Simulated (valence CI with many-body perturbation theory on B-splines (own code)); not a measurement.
# Fm XXXVIII in three bases

Computed by relativistic CI+MBPT: three valence electrons over a frozen Dirac-Fock core [Kr] 4d10 4f14, a basis of 9 s, 9 p, 8 d, 6 f, 3 g, 1 h functions for each j, with the one-electron correlation potential Σ1 (screened to all orders), the two-electron term Σ2, the three-electron term Σ3, Breit, model QED; selected single and double excitations, second order for the rest, scaled by the run's own slope (own B-spline code, finite nucleus).

The last digits are not significant, and no measured levels were compared; by estimate large intervals hold to a few tenths of a per cent, small ones and those within an open d or f shell to about a per cent. The list stops below the first excitations out of the core.

The reference run has the lowest level (5s^2 5p1/2) J=1/2 and an ionisation energy of 1431.69 eV. Its largest variational space holds 4579 state functions.

Levels are named by their leading jj configuration (3d3/2^4 stands for four electrons in 3d with j = 3/2), which in mixed levels can hold well under half, so a name can repeat and another be missing. Letters in brackets count levels of one name in rising energy.

Changed runs:
A. basis 6 s, 6 p, 5 d, 3 f, 1 g
B. basis 5 s, 5 p, 4 d, 2 f

Excitation energies of the reference run in cm⁻¹, and shifts in cm⁻¹:

```csv
Level,Reference,A,B
(5s 5p1/2^2) J=1/2,683660,-11,+17
(5s^2 5p3/2) J=3/2,1019030,-61,-117
(5s 5p1/2 5p3/2) J=3/2 [a],1622800,-218,-563
(5s 5p1/2 5p3/2) J=5/2,1673360,-99,-165
(5s 5p1/2 5p3/2) J=3/2 [b],1737190,-1.8,+138
(5s 5p1/2 5p3/2) J=1/2,1743160,-6.9,+87
Ionisation energy (eV),1431.69,-0.032,-0.08
```

Cost: 3 timed runs behind this needed 58 to 75 s of wall time each, on one thread of Arm Neoverse V2. The hosts were shared with other jobs, which can slow a run.
